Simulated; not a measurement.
PBE against B3LYP (VWN5) for [HfCl3(OH)]+, multiplicity 2. Each level is taken at its own relaxed geometries (where no basis is named, def2-TZVP with def2 ECPs; DFT functionals carry a dispersion term only where D3 is named).

The structure compared is the lowest at B3LYP (VWN5) among those that both levels reach and that pass the checks made (modes over 15 cm⁻¹, clear bonding, no singlet with degenerate open orbitals and, where defined, T1 under 0.022 for singlets or 0.03 for open shells and <S²> within 0.1 of the pure value). Its geometry at B3LYP (VWN5):

```xyz
6

Hf     0.0795    -0.2903    -0.1492
Cl     2.3492     0.5865    -0.3270
Cl     1.2931    -0.8441     1.8936
Cl    -0.4546    -2.0490    -1.5354
O     -1.2600     0.9951     0.0415
H     -2.0074     1.6019     0.0764
```
Charge +1, spin multiplicity 2.

```
quantity                                 PBE  B3LYP (VWN5)  PBE − B3LYP (VWN5)
-------------------------------------  -----  ------------  ------------------
shortest Cl–Hf bond (Å)                2.306         2.302              +0.004
longest Cl–Hf bond (Å)                 2.421         2.440              -0.019
mean O–H bond (Å)                      0.971         0.963              +0.008
mean O–Hf bond (Å)                     1.870         1.866              +0.003
highest mode (cm⁻¹)                     3755          3840                 -84
harmonic zero-point energy (kcal/mol)   9.61         10.01               -0.40
```

The ab initio and DFT runs are unrestricted. Only some starts were tried; other isomers or loose complexes may lie lower. Modes are matched by rank, not by symmetry. 

B3LYP (VWN5) is itself an approximate functional, so these are differences between two approximations. Differences are taken before rounding.
Like structures have the same bonds, angles within 12° and torsions within 30°; open shells and d-metal species must also agree within 0.045 Å and 12 % in the top mode, and such a diatomic may not be both longer by over 0.015 Å and stiffer by over 3 % at one level, to screen out the grossest mismatches of electronic state.
Spin–orbit coupling is left out, which matters for heavy atoms. The multiplicity was held at 2; other spin states were not compared, and one may lie lower.
Bonds are judged by distance (1.2 times the sum of covalent radii, 1.32 for bridging hydrogen, 1.5 where pieces are held stiffly; atoms across a flat four-ring of two O, N, S or halogen bridges, and doubly bridged s-block atoms, are not joined).
